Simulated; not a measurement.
Results of a calculation; reference values are marked as such.
Lr46+, configuration [Kr] 4d10 4f11 (the NIST ground configuration). Code: a radial shooting solver on a logarithmic mesh with Libxc functionals. Model: scalar-relativistic Kohn-Sham, PBE, spin-unpolarised, spherical densities, point nucleus.

X-ray form factor f0, the Fourier transform of the density (f0(0) = 57):

| sin(theta)/lambda (1/angstrom) | f0 (electrons) |
|---|---|
| 0.05 | 56.947 |
| 0.1 | 56.787 |
| 0.15 | 56.523 |
| 0.2 | 56.155 |
| 0.25 | 55.688 |
| 0.3 | 55.124 |
| 0.4 | 53.726 |
| 0.5 | 52.003 |
| 0.6 | 50.007 |
| 0.8 | 45.417 |
| 1 | 40.422 |
| 1.25 | 34.254 |
| 1.5 | 28.741 |
| 2 | 20.735 |

Cost: the calculation behind this took 0.12 s on one thread (processor not recorded).
